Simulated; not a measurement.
Reactions of `[CH3][Ga]([CH3])[O][SiH3]`.

Gas-phase electronic energies from the program, PBE0-D4/def2-TZVP geometries. CCSD(T)/CBS adds triple-zeta CCSD(T) − MP2 to the extrapolated MP2 energy (def2 sets, frozen cores). This one scheme is used for every species, atoms too. DFT in def2-TZVPP. No spin–orbit coupling; open shells (•) take unrestricted orbitals. Spin–orbit coupling would lower the free atoms: a little for C, O, Si; clearly for Ga. Elements past krypton have def2 core potentials. For Ga, Te outer-core shells are correlated without core-valence functions, so the limit isn't a true one: a few kJ/mol of doubt a bond, and 10 to 20 or more in all where bonds break to atoms. Scalar relativity is left out up to krypton. One conformer a species, not always the lowest.

```json
{"reaction": "`[CH3][Ga]([CH3])[O][SiH3]` → `[CH3][Ga]([CH3])[OH]` + `[SiH2]`", "HF/CBS(def2) (kcal/mol)": "82.6", "PBE0-D4 (kcal/mol)": "82.4", "MP2/CBS(def2) (kcal/mol)": "86.5", "CCSD(T)/CBS(def2) (kcal/mol)": "81.4"}
{"reaction": "`[CH3][Ga]([CH3])[O][SiH3]` + `C=C=C[SiH3]` → `[SiH3]C=C=C[SiH3]` + `[CH3][Ga]([CH3])[OH]`", "HF/CBS(def2) (kcal/mol)": "26.9", "PBE0-D4 (kcal/mol)": "19.6", "MP2/CBS(def2) (kcal/mol)": "20.9", "CCSD(T)/CBS(def2) (kcal/mol)": "21.5"}
{"reaction": "`[CH3][Ga]([CH3])[O][SiH3]` + `N=CO` → `O/C=N/[SiH3]` + `[CH3][Ga]([CH3])[OH]`", "HF/CBS(def2) (kcal/mol)": "16.8", "PBE0-D4 (kcal/mol)": "12.8", "MP2/CBS(def2) (kcal/mol)": "13.2", "CCSD(T)/CBS(def2) (kcal/mol)": "13.9"}
{"reaction": "`[CH3][Ga]([CH3])[O][SiH3]` + `NC(O)O` → `NC(O)O[SiH3]` + `[CH3][Ga]([CH3])[OH]`", "HF/CBS(def2) (kcal/mol)": "7.1", "PBE0-D4 (kcal/mol)": "5.6", "MP2/CBS(def2) (kcal/mol)": "5.3", "CCSD(T)/CBS(def2) (kcal/mol)": "5.4"}
{"reaction": "`[CH3][Ga]([CH3])[O][SiH3]` + NH₃ → `[CH3][Ga]([CH3])[NH2]` + silanol", "HF/CBS(def2) (kcal/mol)": "12.2", "PBE0-D4 (kcal/mol)": "10.4", "MP2/CBS(def2) (kcal/mol)": "9.9", "CCSD(T)/CBS(def2) (kcal/mol)": "10.1"}
{"reaction": "`[CH3][Ga]([CH3])[O][SiH3]` + H₂Te → `[CH3][Ga]([CH3])[TeH]` + silanol", "HF/CBS(def2) (kcal/mol)": "-5.4", "PBE0-D4 (kcal/mol)": "-9.4", "MP2/CBS(def2) (kcal/mol)": "-10.0", "CCSD(T)/CBS(def2) (kcal/mol)": "-8.1"}
{"reaction": "`[CH3][Ga]([CH3])[O][SiH3]` + `O[SiH]` → `[SiH]O[SiH3]` + `[CH3][Ga]([CH3])[OH]`", "HF/CBS(def2) (kcal/mol)": "2.7", "PBE0-D4 (kcal/mol)": "3.0", "MP2/CBS(def2) (kcal/mol)": "2.7", "CCSD(T)/CBS(def2) (kcal/mol)": "2.7"}
{"reaction": "`[CH3][Ga]([CH3])[O][SiH3]` + `CS[SiH2]O` → `CS[SiH2]O[SiH3]` + `[CH3][Ga]([CH3])[OH]`", "HF/CBS(def2) (kcal/mol)": "1.4", "PBE0-D4 (kcal/mol)": "0.6", "MP2/CBS(def2) (kcal/mol)": "0.1", "CCSD(T)/CBS(def2) (kcal/mol)": "0.1"}
{"reaction": "`[CH3][Ga]([CH3])[O][SiH3]` → 2 C• + Ga• + 9 H• + O• + Si•", "HF/CBS(def2) (kcal/mol)": "887.3", "PBE0-D4 (kcal/mol)": "1167.2", "MP2/CBS(def2) (kcal/mol)": "1190.5", "CCSD(T)/CBS(def2) (kcal/mol)": "1180.3"}
{"reaction": "`[CH3][Ga]([CH3])[O][SiH3]` + H₂ → `[CH3][GaH][CH3]` + silanol", "HF/CBS(def2) (kcal/mol)": "15.8", "PBE0-D4 (kcal/mol)": "17.4", "MP2/CBS(def2) (kcal/mol)": "21.3", "CCSD(T)/CBS(def2) (kcal/mol)": "19.7"}
```

Largest T1 diagnostic: 0.016, for `O[SiH]`.

Wall-clock times of runs on species here (2 to 14 atoms): PBE0-D4/def2-TZVPP single point (20 runs), 0.05 to 4.9 s each on 2 to 4 threads, plus one NVIDIA H100 GPU for one of the runs; PBE0-D4/def2-TZVP relaxation (20 runs), 0.15 s to 3.6 min each on 2 to 4 threads, plus one NVIDIA H100 GPU for one of the runs; CCSD(T)/def2-TZVPP single point (20 runs), 0.1 s to 5.8 min each on 2 to 4 threads, plus one NVIDIA H100 GPU for one of the runs; PBE0-D4/def2-TZVP vibrational analysis (18 runs), 0.15 s to 3.8 min each on 2 to 4 threads, plus one NVIDIA H100 GPU for one of the runs. They ran on various AMD EPYC and Arm Neoverse processors (where recorded). Some hosts and some GPUs were shared with other jobs. The program was a development build.
